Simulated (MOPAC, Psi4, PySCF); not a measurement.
Interaction energy of F6Se ··· HCl (SMILES F[Se](F)(F)(F)(F)F and Cl). Monomers: optimised at B3LYP-D3(BJ) (def2-TZVP), held rigid. Orientation: lowest of the rigid-body minima from ten starts at GFN2-xTB. Only R, the distance of the centres of mass, is varied, so the lowest point isn't the relaxed dimer.

Computed with: PBE/def2-TZVP, counterpoise-corrected (Psi4); AM1, restricted, heats of formation (MOPAC); RKS-M06-2X/6-31G* = restricted M06-2X/6-31G*, spherical d, no counterpoise correction (PySCF); wB97X-D/def2-TZVP, counterpoise-corrected (Psi4).

Interaction energies in kcal/mol:

```tsv
R / Å	PBE/def2-TZVP	AM1	RKS-M06-2X/6-31G*
3.29	11.26	18.09	5.37
3.50	5.16	9.26	0.66
3.67	2.58	5.55	-0.80
3.88	0.96	3.31	-1.33
4.07	0.29	2.32	-1.34
4.33	-0.05	1.59	-1.11
4.68	-0.13	1.05	-0.66
5.20	-0.07	0.65	-0.19
5.87	-0.01	0.40	-0.02
6.89	0.00	0.22	0.00
8.18	0.00	0.11	0.00
```

What does wB97X-D/def2-TZVP give at the same points?

3.29: 11.48; 3.50: 5.25; 3.67: 2.61; 3.88: 0.90; 4.07: 0.14; 4.33: -0.30; 4.68: -0.43; 5.20: -0.31; 5.87: -0.15; 6.89: -0.06; 8.18: -0.02 (kcal/mol).
